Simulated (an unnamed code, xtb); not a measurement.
GFN2-xTB against B3LYP (VWN5)-D3(BJ) for [AlOCl2]−, multiplicity 1. Each level is taken at its own relaxed geometries (xtb for GFN2-xTB; the unnamed code for the rest; where no basis is named, def2-TZVPD; DFT functionals carry a dispersion term only where D3 is named).

The structure compared is the lowest at B3LYP (VWN5)-D3(BJ) among those that both levels reach and that pass the checks made (modes over 15 cm⁻¹, clear bonding, no singlet with degenerate open orbitals and, where defined, T1 under 0.022 for singlets or 0.03 for open shells and <S²> within 0.1 of the pure value). Its geometry at B3LYP (VWN5)-D3(BJ):

```xyz
4

Al     0.2599     0.0000     0.0000
O      1.8829     0.0000     0.0000
Cl    -1.0715     1.7235     0.0000
Cl    -1.0715    -1.7235     0.0000
```
Charge -1, spin multiplicity 1.

| quantity | GFN2-xTB | B3LYP (VWN5)-D3(BJ) | GFN2-xTB − B3LYP (VWN5)-D3(BJ) |
|---|---|---|---|
| mean Cl–Al bond (Å) | 2.124 | 2.178 | -0.054 |
| mean O–Al bond (Å) | 1.585 | 1.623 | -0.038 |
| highest mode (cm⁻¹) | 1077 | 1029 | +48 |
| harmonic zero-point energy (kcal/mol) | 3.49 | 3.56 | -0.07 |

The ab initio and DFT runs are restricted. Only some starts were tried; other isomers or loose complexes may lie lower. Modes are matched by rank, not by symmetry. 

B3LYP (VWN5)-D3(BJ) is itself an approximate functional, so these are differences between two approximations. Differences are taken before rounding.
Bonds are judged by distance (1.2 times the sum of covalent radii, 1.32 for bridging hydrogen, 1.5 where pieces are held stiffly; atoms across a flat four-ring of two O, N, S or halogen bridges, and doubly bridged s-block atoms, are not joined).
